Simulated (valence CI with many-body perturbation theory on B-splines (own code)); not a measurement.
Results of a calculation; reference values are marked as such.
Basis-set convergence for Th⁸⁵⁺

Level of theory: relativistic CI+MBPT: three valence electrons over a frozen Dirac-Fock core [He], a basis of 9 s, 9 p, 8 d, 6 f, 3 g, 1 h functions for each j, with the one-electron correlation potential Σ1 (screened to all orders), the two-electron term Σ2, the three-electron term Σ3, Breit, model QED; selected single and double excitations, second order for the rest, scaled by the run's own slope (own B-spline code, finite nucleus).

No measured spectrum was set against this ion. As an estimate, large intervals hold to a few tenths of a per cent, small ones and those within an open d or f shell to about a per cent.

The reference run has the lowest level (2s^2 2p1/2) J=1/2 and an ionisation energy of 29961.2 eV. Its largest variational space holds 8390 state functions.

Levels are named by their leading jj configuration (3d3/2^4 stands for four electrons in 3d with j = 3/2), which in mixed levels can hold well under half, so a name can repeat and another be missing. Letters in brackets count levels of one name in rising energy.

Changed runs:
A. basis 6 s, 6 p, 5 d, 3 f, 1 g
B. basis 5 s, 5 p, 4 d, 2 f

Excitation energies of the reference run in eV, and shifts in cm⁻¹:

```tsv
Level	Reference	A	B
(2s 2p1/2^2) J=1/2	388.3	-236	-693
(2s^2 2p3/2) J=3/2	3670.5	+205	+46
(2s 2p1/2 2p3/2) J=3/2 [a]	3946.5	-89	-879
(2s 2p1/2 2p3/2) J=5/2	3989.6	+406	-22
(2s 2p1/2 2p3/2) J=1/2	4090.7	+221	-182
(2s 2p1/2 2p3/2) J=3/2 [b]	4090.8	+308	+101
(2p1/2^2 2p3/2) J=3/2	4487.9	-247	-932
(2s 2p3/2^2) J=5/2	7635.2	+284	-454
(2s 2p3/2^2) J=1/2	7779.9	+137	-319
(2s 2p3/2^2) J=3/2	7780.4	+358	-5.5
(2p1/2 2p3/2^2) J=3/2	8090.7	-9.4	-947
(2p1/2 2p3/2^2) J=5/2	8111.6	+295	-267
Ionisation energy (eV)	29961.2	+0.032	-0.041
```

Timing: 3 timed runs behind this took 3.5 to 8.8 s of wall time each, on one thread of Arm Neoverse V2. The hosts were shared with other jobs.
